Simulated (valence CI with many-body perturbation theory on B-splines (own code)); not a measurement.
Level structure of Pa⁷⁷⁺

Calculated by relativistic CI+MBPT: four valence electrons over a frozen Dirac-Fock core [Ne], radial functions for each j: 11 s, 11 p, 10 d, 8 f, 5 g, 2 h, with the one-electron correlation potential Σ1, the two-electron term Σ2, the three-electron term Σ3, Breit, model QED; selected CI, second order for the rest, scaled by the run's own slope (own B-spline code, finite nucleus).

No measured spectrum was set against this ion. As an estimate, large intervals hold to a few tenths of a per cent, small ones and those within an open d or f shell to about a per cent. Among the levels kept, up to 600 cm⁻¹ of a level comes from second order outside the variational space, and about a tenth of that is noise between levels of different J, which matters for small intervals.

Levels 46 to 90 of 165, with energies above the lowest level, (3s^2 3p1/2^2) J=0. "Leading %" is the weight of the configuration and term that name the level; weights of strongly mixed levels are sums over their largest components and can fall short, so below about 35 % the name and the second component can differ from the true leading terms, or belong to a minority configuration. In the jj column 3d3/2^4 stands for four electrons in 3d with j = 3/2. Lifetimes count E1, E2, E3, M1 and M2 decay at the calculated energies, and are blank where another channel may lead or the interval is too uncertain; long ones can be off by a factor of two.

| No. | Configuration | Term | J | E (eV) | Leading % | Second component | Lifetime | Leading jj |
| --- | --- | --- | --- | --- | --- | --- | --- | --- |
| 46 | 3s²3d² | ³F | 2 | 2610.5 | 40 | 15 % 3s²3d² ¹D | 21.6 fs | 3s^2 3d3/2^2 (57 %) |
| 47 | 3s²3d² | ³P | 0 | 2643.2 | 41 | 28 % 3s3p²3d ³P | 19.7 fs | 3s^2 3d3/2^2 (64 %) |
| 48 | 3s3p²3d | ⁵D | 4 | 2660.7 | 46 | 35 % 3s3p²3d ⁵F | 13.7 ps | 3s 3p1/2 3p3/2 3d5/2 (99 %) |
| 49 | 3s3p²3d | ³P | 2 | 2688.2 | 34 | 16 % 3s3p²3d ⁵P | 411 fs | 3s 3p1/2 3p3/2 3d5/2 (97 %) |
| 50 | 3s3p²3d | ³G | 5 | 2690.5 | 63 | 37 % 3s3p²3d ⁵F | 26.5 ps | 3s 3p1/2 3p3/2 3d5/2 (100 %) |
| 51 | 3s3p²3d | ³F | 3 | 2699.9 | 39 | 31 % 3s3p²3d ⁵P | 766 fs | 3s 3p1/2 3p3/2 3d5/2 (98 %) |
| 52 | 3s3p²3d | ³D | 3 | 2713.9 | 61 | 11 % 3s3p²3d ³F | 409 fs | 3s 3p1/2 3p3/2 3d5/2 (97 %) |
| 53 | 3s3p²3d | ³P | 1 | 2716.2 | 34 | 28 % 3s3p²3d ³D | 717 fs | 3s 3p1/2 3p3/2 3d5/2 (98 %) |
| 54 | 3s3p²3d | ³F | 4 | 2719.2 | 42 | 32 % 3s3p²3d ¹G | 660 fs | 3s 3p1/2 3p3/2 3d5/2 (95 %) |
| 55 | 3s3p²3d | ¹D | 2 | 2723.9 | 34 | 15 % 3s3p²3d ³P | 256 fs | 3s 3p1/2 3p3/2 3d5/2 (95 %) |
| 56 | 3s3p²3d | ³D | 3 | 2732.5 | 38 | 13 % 3s3p²3d ¹F | 93.8 fs | 3s 3p1/2 3p3/2 3d5/2 (87 %) |
| 57 | 3s3p3d² | ⁵G° | 2 | 2735.0 | 22 | 11 % 3p³3d ³D° | 1.13 ps | 3s 3p1/2 3d3/2^2 (54 %) |
| 58 | 3s3p²3d | ³F | 4 | 2736.0 | 53 | 25 % 3s3p²3d ³G | 152 fs | 3s 3p1/2 3p3/2 3d5/2 (86 %) |
| 59 | 3s3p²3d | ³D | 1 | 2739.3 | 33 | 31 % 3s3p²3d ³P | 217 fs | 3s 3p1/2 3p3/2 3d5/2 (88 %) |
| 60 | 3s3p²3d | ³S | 1 | 2755.6 | 25 | 24 % 3s3p²3d ³P | 333 fs | 3s 3p1/2 3p3/2 3d5/2 (91 %) |
| 61 | 3s3p²3d | ³D | 2 | 2756.2 | 16 | 15 % 3s3p²3d ¹D | 226 fs | 3s 3p1/2 3p3/2 3d5/2 (75 %) |
| 62 | 3s3p²3d | ¹F | 3 | 2756.5 | 34 | 20 % 3s3p²3d ³F | 91.6 fs | 3s 3p1/2 3p3/2 3d5/2 (83 %) |
| 63 | 3p³3d | ³P° | 0 | 2756.6 | 48 | 17 % 3p³3d ⁵D° | 374 fs | 3p1/2^2 3p3/2 3d3/2 (74 %) |
| 64 | 3s3p²3d | ³P | 0 | 2758.9 | 51 | 41 % 3s3p²3d ¹S | 299 fs | 3s 3p1/2 3p3/2 3d5/2 (93 %) |
| 65 | 3p³3d | ³F° | 3 | 2763.5 | 16 | 14 % 3p³3d ³G° | 337 fs | 3p1/2^2 3p3/2 3d3/2 (60 %) |
| 66 | 3s3p3d² | ⁵G° | 2 | 2764.3 | 32 | 19 % 3s3p3d² ³F° | 144 fs | 3s 3p1/2 3d3/2^2 (58 %) |
| 67 | 3p³3d | ³D° | 1 | 2765.9 | 32 | 24 % 3p³3d ³P° | 196 fs | 3p1/2^2 3p3/2 3d3/2 (86 %) |
| 68 | 3s3p²3d | ³D | 2 | 2769.6 | 33 | 26 % 3s3p²3d ³P | 54.1 fs | 3s 3p1/2 3p3/2 3d5/2 (98 %) |
| 69 | 3s3p3d² | ⁵G° | 3 | 2784.4 | 15 | 10 % 3s3p3d² ³G° | 75.5 fs | 3s 3p1/2 3d3/2^2 (61 %) |
| 70 | 3s²3d² | ³F | 3 | 2804.9 | 68 | 11 % 3s3p²3d ³F | 36.6 fs | 3s^2 3d3/2 3d5/2 (68 %) |
| 71 | 3s²3d² | ¹G | 4 | 2816.2 | 63 | 20 % 3s²3d² ³F | 45.7 fs | 3s^2 3d3/2 3d5/2 (83 %) |
| 72 | 3s²3d² | ³P | 2 | 2817.6 | 37 | 19 % 3s²3d² ¹D | 35.9 fs | 3s^2 3d3/2 3d5/2 (73 %) |
| 73 | 3s3p3d² | ³P° | 0 | 2822.7 | 37 | 36 % 3s3p3d² ⁵D° | 42.9 fs | 3s 3p1/2 3d3/2^2 (74 %) |
| 74 | 3s²3d² | ³P | 1 | 2823.4 | 78 | 8 % 3s3p²3d ³P | 37.5 fs | 3s^2 3d3/2 3d5/2 (78 %) |
| 75 | 3s3p3d² | ³D° | 1 | 2823.6 | 38 | 28 % 3s3p3d² ⁵F° | 44.6 fs | 3s 3p1/2 3d3/2^2 (96 %) |
| 76 | 3s3p3d² | ³P° | 1 | 2833.0 | 27 | 16 % 3s3p3d² ⁵D° | 47.2 fs | 3s 3p1/2 3d3/2^2 (90 %) |
| 77 | 3s3p3d² | ³D° | 2 | 2836.4 | 26 | 16 % 3s3p3d² ⁵F° | 31.1 fs | 3s 3p1/2 3d3/2^2 (85 %) |
| 78 | 3p³3d | ³F° | 4 | 2968.3 | 37 | 18 % 3p³3d ⁵D° | 250 fs | 3p1/2^2 3p3/2 3d5/2 (76 %) |
| 79 | 3s3p3d² | ⁵G° | 3 | 2970.4 | 28 | 19 % 3s3p3d² ⁵F° | 1.05 ps | 3s 3p1/2 3d3/2 3d5/2 (90 %) |
| 80 | 3s3p3d² | ⁵D° | 2 | 2973.4 | 12 | 8 % 3p³3d ¹D° | 412 fs | 3s 3p1/2 3d3/2 3d5/2 (62 %) |
| 81 | 3s3p3d² | ⁵D° | 1 | 2984.1 | 36 | 33 % 3s3p3d² ⁵P° | 912 fs | 3s 3p1/2 3d3/2 3d5/2 (96 %) |
| 82 | 3s3p3d² | ⁵G° | 4 | 2986.1 | 36 | 20 % 3s3p3d² ³G° | 915 fs | 3s 3p1/2 3d3/2 3d5/2 (91 %) |
| 83 | 3s3p3d² | ⁵D° | 2 | 2990.4 | 14 | 11 % 3p³3d ³P° | 224 fs | 3s 3p1/2 3d3/2 3d5/2 (49 %) |
| 84 | 3p³3d | ³D° | 3 | 3002.5 | 21 | 11 % 3p³3d ¹F° | 252 fs | 3p1/2^2 3p3/2 3d5/2 (65 %) |
| 85 | 3s²3d² | ³F | 4 | 3003.3 | 74 | 24 % 3s²3d² ¹G | 574 fs | 3s^2 3d5/2^2 (97 %) |
| 86 | 3s3p3d² | ³G° | 3 | 3009.6 | 42 | 17 % 3s3p3d² ³F° | 533 fs | 3s 3p1/2 3d3/2 3d5/2 (98 %) |
| 87 | 3s3p3d² | ³G° | 5 | 3011.0 | 33 | 30 % 3s3p3d² ³H° | 1.21 ps | 3s 3p1/2 3d3/2 3d5/2 (99 %) |
| 88 | 3s3p3d² | ³H° | 4 | 3014.8 | 47 | 20 % 3s3p3d² ¹G° | 515 fs | 3s 3p1/2 3d3/2 3d5/2 (96 %) |
| 89 | 3s²3d² | ¹D | 2 | 3016.7 | 46 | 45 % 3s²3d² ³P | 509 fs | 3s^2 3d5/2^2 (98 %) |
| 90 | 3p³3d | ³P° | 1 | 3018.4 | 21 | 21 % 3p³3d ¹P° | 269 fs | 3p1/2^2 3p3/2 3d5/2 (74 %) |

The run behind this took 66 s of wall time on one thread of AMD EPYC 9R45 (Zen 5). The host was shared with other jobs, which can slow a run.
